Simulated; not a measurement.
Values are calculated unless marked as measured or tabulated.
All-electron atom: the hafnium ion Hf45+ in [Ar] 3d9.

Code: a radial shooting solver on a logarithmic mesh with Libxc functionals. Model: non-relativistic Kohn-Sham, r2SCAN, spin-polarised, spherical densities, point nucleus; open shells are filled with parallel spins first (spin-orbit coupling, left out, can overturn this in heavy ions); meta-GGA in the generalised Kohn-Sham scheme; relativity is left out, which matters for an element this heavy.

Energy parts (eV):
total: -350722.39
kinetic: 350681.63
electron-nucleus: -760859.26
Hartree: 65132.77
exchange-correlation: -5677.52

Orbitals (lengths in bohr, moments of r in powers of bohr):
1s up: occ. 1; eigenvalue (eV) -62592.98; <r^2> 0.0005920
1s down: occ. 1; eigenvalue (eV) -62592.97; <r^2> 0.0005919
2s up: occ. 1; eigenvalue (eV) -12131.60; <r^2> 0.009232
2s down: occ. 1; eigenvalue (eV) -12125.07; <r^2> 0.009227
2p up: occ. 3; eigenvalue (eV) -11716.05; <r^2> 0.006833
2p down: occ. 3; eigenvalue (eV) -11711.46; <r^2> 0.006828
3s up: occ. 1; eigenvalue (eV) -4348.113; <r^2> 0.05500
3s down: occ. 1; eigenvalue (eV) -4343.303; <r^2> 0.05506
3p up: occ. 3; eigenvalue (eV) -4163.232; <r^2> 0.05062
3p down: occ. 3; eigenvalue (eV) -4157.731; <r^2> 0.05069
3d up: occ. 5; eigenvalue (eV) -3831.105; <r^2> 0.03891
3d down: occ. 4; eigenvalue (eV) -3823.603; <r^2> 0.03899
4s up: occ. 0; eigenvalue (eV) -2181.263; <r^2> 0.2028
4s down: occ. 0; eigenvalue (eV) -2179.095; <r^2> 0.2031
4p up: occ. 0; eigenvalue (eV) -2101.966; <r^2> 0.1994
4p down: occ. 0; eigenvalue (eV) -2099.631; <r^2> 0.1998

The highest occupied level is 3d down at -3823.6 eV. Spin moment in Bohr magnetons: 1. Summed over all electrons, <r^2> = 0.8251 bohr^2, which gives a Langevin (diamagnetic) susceptibility term of -0.653 x 10^-6 cm^3/mol.

Time and hardware: the run behind this needed 0.14 s of wall time on one thread (processor not recorded).
